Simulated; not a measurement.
Values are calculated unless marked as measured or tabulated.
All-electron atom: Lu38+ in [Ar] 3d10 4s2 4p3 (the NIST ground configuration). Level of theory: Dirac Kohn-Sham, AM05, spin-unpolarised, spherical densities, finite nucleus; open shells are shared between the two j in proportion to 2j + 1; Fermi nuclear charge, rms radius 5.37 fm (a radial shooting solver on a logarithmic mesh with Libxc functionals).

Radial electron density D(r) = 4 pi r^2 rho(r):

| r (bohr) | D(r) (e/bohr) |
|---|---|
| 0.001013 | 6.652 |
| 0.001142 | 8.024 |
| 0.001287 | 9.654 |
| 0.001452 | 11.58 |
| 0.001637 | 13.86 |
| 0.001845 | 16.52 |
| 0.002081 | 19.62 |
| 0.002346 | 23.20 |
| 0.002666 | 27.60 |
| 0.003006 | 32.29 |
| 0.003389 | 37.55 |
| 0.003821 | 43.36 |
| 0.004309 | 49.69 |
| 0.004858 | 56.44 |
| 0.005477 | 63.50 |
| 0.006176 | 70.65 |
| 0.006963 | 77.67 |
| 0.007851 | 84.25 |
| 0.008852 | 90.04 |
| 0.009981 | 94.70 |
| 0.01125 | 97.91 |
| 0.01269 | 99.44 |
| 0.01431 | 99.23 |
| 0.01613 | 97.45 |
| 0.01819 | 94.55 |
| 0.0205 | 91.28 |
| 0.02312 | 88.61 |
| 0.02607 | 87.61 |
| 0.02939 | 89.19 |
| 0.0334 | 94.23 |
| 0.03766 | 101.8 |
| 0.04246 | 111.0 |
| 0.04788 | 119.7 |
| 0.05398 | 125.6 |
| 0.06086 | 126.8 |
| 0.06862 | 122.5 |
| 0.07737 | 113.7 |
| 0.08724 | 103.3 |
| 0.09836 | 95.25 |
| 0.1109 | 92.69 |
| 0.125 | 96.36 |
| 0.141 | 103.7 |
| 0.159 | 109.4 |
| 0.1792 | 108.2 |
| 0.2021 | 97.51 |
| 0.2278 | 79.06 |
| 0.2569 | 58.21 |
| 0.2896 | 40.77 |
| 0.3266 | 29.75 |
| 0.3682 | 24.18 |
| 0.4185 | 20.52 |
| 0.4718 | 16.41 |
| 0.532 | 11.26 |
| 0.5998 | 6.336 |
| 0.6763 | 2.849 |
| 0.7625 | 1.001 |
| 0.8597 | 0.2681 |
| 0.9694 | 0.05332 |
| 1.093 | 0.007622 |
| 1.232 | 0.0007548 |

D(r) has 3 maxima, at r = 0.0133, 0.0589, 0.167 bohr, and minima at 0.0259, 0.109 bohr, inside which lie 2.02, 11.06 electrons.

Time and hardware: the run behind this needed 0.09 s of wall time on one thread of Arm Neoverse V2. The host was shared, so the time is rough.
